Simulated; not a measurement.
C₂₀H₁₂ClN₄Rh⁺, that is RhCl porphine with one electron fewer. Total charge 1; doublet. Geometry r2SCAN-D4/def2-SVP, that of the neutral singlet; atoms count from 1.

```tsv
atom	x (Å)	y (Å)	z (Å)
C1	2.4808	-1.9287	2.9176
C2	1.5807	-1.3349	3.7559
C3	0.6610	-0.5954	2.9264
C4	-0.4205	0.1389	3.4007
C5	-1.3183	0.8611	2.6220
C6	-2.4324	1.6177	3.1387
C7	-3.0768	2.1593	2.0631
C8	-2.3576	1.7347	0.8870
C9	-2.7077	2.0630	-0.4182
C10	-2.0287	1.6692	-1.5661
C11	-2.4099	2.0266	-2.9106
C12	-1.5089	1.4338	-3.7487
C13	-0.5757	0.7129	-2.9179
C14	0.4902	-0.0428	-3.3940
C15	1.4033	-0.7438	-2.6138
C16	2.5032	-1.5200	-3.1321
C17	3.1465	-2.0630	-2.0565
C18	2.4411	-1.6195	-0.8791
C19	2.7749	-1.9699	0.4246
C20	2.1128	-1.5532	1.5743
N21	1.0159	-0.7245	1.6042
N22	1.3968	-0.8009	-1.2400
N23	-0.8980	0.8873	-1.5926
N24	-1.2791	0.9635	1.2513
H25	3.3269	-2.5672	3.1710
H26	1.5311	-1.3826	4.8436
H27	-0.5805	0.1475	4.4816
H28	-2.6769	1.7134	4.1965
H29	-3.9627	2.7941	2.0502
H30	-3.5963	2.6844	-0.5540
H31	-3.2629	2.6556	-3.1648
H32	-1.4654	1.4729	-4.8370
H33	0.6204	-0.0920	-4.4778
H34	2.7406	-1.6252	-4.1906
H35	4.0244	-2.7087	-2.0445
H36	3.6329	-2.6335	0.5574
Rh37	0.0013	0.0019	0.0002
Cl38	-1.3262	-1.8320	-0.1280
```

In the def2 sets Rh takes a core potential; there is no spin–orbit coupling. Single mean-field runs in def2-TZVP are fitted with def2-universal-jkfit.

(1) Estimate the Mulliken populations of the heavy atoms from the PBE0/def2-TZVP orbitals of the program.

(2) Where does the spin sit?

(3) And the Mayer bond orders between heavy atoms (over 0.3)?

## Answers

(1) 
```csv
atom,charge (e),spin (α − β),d electrons
C1,-0.17,0.02,–
C2,-0.17,0.02,–
C3,0.39,0.20,–
C4,-0.53,-0.12,–
C5,0.39,0.20,–
C6,-0.17,0.02,–
C7,-0.17,0.02,–
C8,0.39,0.20,–
C9,-0.53,-0.12,–
C10,0.39,0.20,–
C11,-0.17,0.02,–
C12,-0.17,0.02,–
C13,0.39,0.20,–
C14,-0.53,-0.12,–
C15,0.39,0.20,–
C16,-0.17,0.02,–
C17,-0.17,0.02,–
C18,0.39,0.20,–
C19,-0.53,-0.12,–
C20,0.39,0.20,–
N21,-0.12,-0.07,–
N22,-0.12,-0.07,–
N23,-0.12,-0.07,–
N24,-0.12,-0.07,–
Rh37,0.13,0.01,7.58
Cl38,-0.22,0.00,–
```
Mulliken values depend strongly on the basis.

(2) Summed by element: C 1.28, N -0.29, H 0.00, Rh 0.01, Cl 0.00, of 1 unpaired in all. Largest on single atoms: C8 0.20, C10 0.20, C3 0.20.

(3) N21–Rh37 0.62 (2.03 Å); N22–Rh37 0.62 (2.03 Å); N23–Rh37 0.62 (2.03 Å); N24–Rh37 0.62 (2.03 Å); Rh37–Cl38 1.27 (2.27 Å); C1–C2 1.65 (1.37 Å); C1–C20 1.07 (1.44 Å); C2–C3 1.07 (1.44 Å); C3–C4 1.29 (1.39 Å); C3–N21 1.19 (1.38 Å); C4–C5 1.29 (1.39 Å); C5–C6 1.07 (1.44 Å); C5–N24 1.19 (1.38 Å); C6–C7 1.65 (1.37 Å); C7–C8 1.07 (1.44 Å); C8–C9 1.29 (1.39 Å); C8–N24 1.19 (1.38 Å); C9–C10 1.29 (1.39 Å); C10–C11 1.07 (1.44 Å); C10–N23 1.19 (1.38 Å); C11–C12 1.65 (1.37 Å); C12–C13 1.07 (1.44 Å); C13–C14 1.29 (1.39 Å); C13–N23 1.19 (1.38 Å); C14–C15 1.29 (1.39 Å); C15–C16 1.07 (1.44 Å); C15–N22 1.19 (1.38 Å); C16–C17 1.65 (1.37 Å); C17–C18 1.07 (1.44 Å); C18–C19 1.29 (1.39 Å); C18–N22 1.19 (1.38 Å); C19–C20 1.29 (1.39 Å); C20–N21 1.19 (1.38 Å).
